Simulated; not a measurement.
Values are calculated unless marked as measured or tabulated.
Species: Tb III. Configuration: [Xe] 4f9. Level of theory: scalar-relativistic Kohn-Sham, PBEsol, spin-unpolarised, spherical densities, finite nucleus; Fermi nuclear charge, rms radius 5.06 fm (a radial shooting solver on a logarithmic mesh with Libxc functionals).

Normalised radial functions P(r) = r R(r), r in bohr:

```
   r/bohr * 5s (the largest magnitude, 1, reaches the edge; | marks zero)
 0.001413                             | *
 0.002229                             | *
 0.003517                             |  *
 0.005505                             |   *
 0.008686                             |   *
   0.0137                             |   *
  0.02162                             | *
  0.03411                          *  |
  0.05382                      *      |
  0.08492                         *   |
   0.1329                             |     *
   0.2097                             |       *
   0.3309                    *        |
    0.522                  *          |
   0.8236                             |               *
    1.299                             |                          *
     2.05                             |           *
    3.209                             | *
    5.063                             *
    7.988                             *
```

5s: eigenvalue -61.451 eV, 4 radial nodes at r = 0.0261, 0.104, 0.271, 0.642 bohr, <r> = 1.32 bohr, 90 % of the charge inside 1.91 bohr.

Time and hardware: the run behind this took 0.1 s on one thread (processor not recorded).
